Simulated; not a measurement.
A made-up structure of C2H4SSi, singlet:

| atom | x (Å) | y (Å) | z (Å) |
| --- | --- | --- | --- |
| Si1 | 0.3166 | -1.2710 | 0.5219 |
| C2 | 0.6087 | 0.0145 | -0.0136 |
| C3 | -0.5499 | 1.2036 | -0.4917 |
| S4 | -1.6321 | -2.1304 | 0.8819 |
| H5 | -0.1924 | 2.1238 | -0.8776 |
| H6 | -1.6052 | 1.1183 | -0.4405 |
| H7 | 1.6579 | 0.2775 | -0.1323 |
| H8 | 1.4554 | -2.0549 | 0.8461 |

It is relaxed with PBE-D4/def2-SVP and then PBE0-D4/def2-TZVP. Atoms count as bonded within 1.22 times the sum of their covalent radii (H–H: 0.88 Å). The end point is not checked to be a true minimum.

Does its bonding change? (A judgement: the text doesn't fix the answer.)

The calculation gives: No: no bond forms or breaks.

Where it ends: The first stage lowers the energy by 5.93 eV in 8 steps. It ends as C₂H₄SSi (C=C[SiH]=S):
```
8
angstrom
Si 0.1503 -1.3909 0.5727
C 0.5652 0.2642 -0.1130
C -0.3956 1.1215 -0.4604
S -1.6446 -2.0779 0.8677
H -0.1741 2.1040 -0.8671
H -1.4440 0.8603 -0.3458
H 1.6089 0.5467 -0.2363
H 1.3931 -2.1466 0.8765
```

For scale, one of the runs: PBE0-D4/def2-TZVP relaxation, 160 basis functions, launched by `dft run in.yaml --threads 2 --pin off --events-out ev --progress --plain --max-ram 4352MiB`. The run took about 21 s on 2 CPU threads of an Intel Xeon Platinum 8223CL (shared host).
